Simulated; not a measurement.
Input (r2SCAN/def2-TZVPD):

Input:
```yaml
crystal:
  periodic: [false, false, false]
  atoms:
    - {symbol: La, position_ang: [0.00000000, 0.00000000, 0.00000000]}
basis:
  gaussian:
    orbitals: def2-TZVPD
hamiltonian:
  xc: {name: r2SCAN}
total_charge: -1
magnetization: {spin_polarized: true, initial_magnetization: 2}
scf: {lower_state_search: full}
```

End of the output:

```
mean field evaluation 96: about -855.9119 eV, gradient 5.8e0 eV
mean field evaluation 128: about -857.3130 eV, gradient 3.1e-5 eV
mean field evaluation 160: about -857.3130 eV, gradient 1.3e-4 eV
mean field evaluation 192: about -857.3129 eV, gradient 3.1e-3 eV
mean field evaluation 224: about -855.6905 eV, gradient 2.2e0 eV
mean field evaluation 256: about -857.2877 eV, gradient 1.0e0 eV
mean field evaluation 288: about -857.3052 eV, gradient 1.6e-1 eV
mean field evaluation 320: about -857.2965 eV, gradient 1.5e-3 eV
mean field evaluation 352: about -857.3129 eV, gradient 6.2e-3 eV
mean field evaluation 384: about -857.3107 eV, gradient 6.9e-2 eV
mean field evaluation 416: about -856.9151 eV, gradient 3.1e0 eV
mean field evaluation 448: about -857.3129 eV, gradient 1.2e-4 eV
mean field -857.31299687 eV, -31.5056715272 hartree, gradient 5.5e-7 eV, S^2 2.046016; 19 other end points of the search recorded, 0 dependent functions left out
reference -857.31303987 eV, -31.5056731077 hartree; 7, 5 occupied and 36, 38 virtual orbitals, 336 factors
Total energy: -857.31303987 eV, -31.5056731077 hartree
```
